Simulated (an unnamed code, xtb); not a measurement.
One start, two levels: C3H11Si2, drawn as CCC[SiH][SiH3].

```xyz
16

C     -0.1130    -0.8603     0.6350
C      0.9496     0.2247     0.4463
Si     1.1783     0.6374    -1.3683
Si    -0.6721     1.5855    -2.1870
C     -0.2824    -1.2109     2.1101
H      0.1829    -1.7771     0.0797
H     -1.0890    -0.5059     0.2383
H      1.9242    -0.1263     0.8474
H      0.6511     1.1501     0.9833
H      1.4887    -0.5867    -2.1214
H     -0.9846     2.7933    -1.4090
H     -0.4552     1.9470    -3.5956
H     -1.7912     0.6368    -2.0904
H     -1.0585    -1.9976     2.2183
H      0.6728    -1.5944     2.5279
H     -0.6016    -0.3155     2.6852
```
Charge 0, spin multiplicity 2.

With GFN2-xTB as run in xtb the first stationary point (minimum) lies 4.45 kcal/mol below the start; the intended bonds are there; point group C1.

**Question.** What does PBE-D3(BJ)/def2-TZVP, unrestricted in the unnamed code give from the same start?

**Answer.** The same connectivity: the first stationary point (minimum) lies 3.70 kcal/mol below the start; the intended bonds are there; point group C1.
Distances (Å): C1–C2 1.539, C1–C5 1.530, C1–H6 1.102, C1–H7 1.102, C2–Si3 1.898, C2–H8 1.103, C2–H9 1.103, Si3–Si4 2.336, Si3–H10 1.504, Si4–H11 1.498, Si4–H12 1.497, Si4–H13 1.502, C5–H14 1.100, C5–H15 1.100 (the first ones only); angles (°): C2–C1–C5 112.6, C2–C1–H6 109.4, C2–C1–H7 109.5, C5–C1–H6 109.6, C5–C1–H7 109.6, H6–C1–H7 105.9, C1–C2–Si3 113.6, C1–C2–H8 110.0, C1–C2–H9 110.1, Si3–C2–H8 108.2, Si3–C2–H9 108.4, H8–C2–H9 106.3, C2–Si3–Si4 114.6, C2–Si3–H10 110.4 (the first ones only). GFN2-xTB: This xTB method has no spin polarisation; the multiplicity only sets the occupations.
PBE-D3(BJ): Another start of this set ends 16.0 kcal/mol lower at this level (C[SiH]C[SiH2]C; C1).
PBE-D3(BJ): <S²> = 0.75. Bonds are judged by distance (1.2 times the sum of covalent radii, 1.32 for bridging hydrogen, 1.5 where pieces are held stiffly; atoms across a flat four-ring of two O, N, S or halogen bridges, and doubly bridged s-block atoms, are not joined).
